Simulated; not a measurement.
`[F][In]([Cl])[SeH]` + `O[SiH3]` → `[F][In]([Cl])[O][SiH3]` + H₂Se at 600 K and 1 bar (ligand exchange at the In–Se bond).

Isolated molecules relaxed with PBE0-D4/def2-TZVP; ΔE leaves out vibrations. CCSD(T)/CBS is the MP2 limit (def2-TZVPP, def2-QZVPP) plus CCSD(T) − MP2 in def2-TZVPP, frozen cores. Elements past krypton have def2 core potentials. For In, Se outer-core shells are correlated without core-valence functions, which leaves a few kJ/mol of doubt a bond. Scalar relativity is left out up to krypton. Each species was taken in one conformer, which may not be the lowest.

| species | CCSD(T)/CBS energy (Eh) | H − E (kJ/mol) | S (J/(mol·K)) |
| --- | --- | --- | --- |
| `[F][In]([Cl])[SeH]` | -3150.81023 | 76.9 | 434.1 |
| `O[SiH3]` | -366.69042 | 135.7 | 307.9 |
| `[F][In]([Cl])[O][SiH3]` | -1115.57293 | 147.5 | 500.8 |
| H₂Se | -2401.89790 | 57.0 | 244.8 |

H − E and S are ideal-gas, rigid-rotor, harmonic terms from PBE0-D4/def2-TZVP, for one conformer and one mirror image of each species. 1 Eh = 2625.50 kJ/mol, R = 8.31446 J/(mol·K).

Problem. By hand: ΔE, ΔH, ΔS and ΔG.

Solution. ΔE = (-1115.57293) + (-2401.89790) − (-3150.81023) − (-366.69042) = 0.02982 Eh = 78.3 kJ/mol. Δ(H − E) = 147.5 + 57.0 − 76.9 − 135.7 = -8.1, so ΔH = 70.2 kJ/mol. ΔS = 500.8 + 244.8 − 434.1 − 307.9 = 3.6 J/(mol·K). ΔG = 70.2 − 600 × (3.6)/1000 = 68.0 kJ/mol.

Problem. By hand: the equilibrium constant, and the temperature at which ΔG would vanish if ΔH and ΔS stayed fixed.

Solution. log₁₀ K = −ΔG/(RT ln 10) = -5.9. ΔG = 0 at ΔH/ΔS = 19500 K, far beyond where these terms or the molecules hold.

The number of gas molecules stays the same, so ΔS is small and ΔH decides. A doubt of 5 kJ/mol in ΔE shifts log₁₀ K by 0.4 here. Other conformers and mirror images would add mixing entropy, several J/(mol·K) or more a flexible species. Modes under 60 cm⁻¹, often nearly free rotors, make the harmonic entropy too high. These are equilibria of isolated gas molecules and say nothing of rates. Largest T1 diagnostic: 0.015 (customary marks: 0.02 for closed shells, 0.045 for open ones).

Wall times of runs on species here (3 to 8 atoms): PBE0-D4/def2-TZVPP single point (4 runs), 0.56 to 3.8 s each on 2 to 4 threads; CCSD(T)/def2-QZVPP single point, 7.5 s on 2 threads; MP2/def2-QZVPP single point (3 runs), 4.3 to 18 s each on 2 to 4 threads; PBE0-D4/def2-TZVP relaxation (4 runs), 3.7 to 54 s each on 2 to 4 threads; CCSD(T)/def2-TZVPP single point (4 runs), 1.4 s to 3.9 min each on 2 to 4 threads; PBE0-D4/def2-TZVP vibrational analysis (4 runs), 4.5 s to 2.3 min each on 2 to 4 threads. The processor was AMD EPYC 7R13 (where recorded). Some hosts were shared, so the times are rough. The program was a development build.
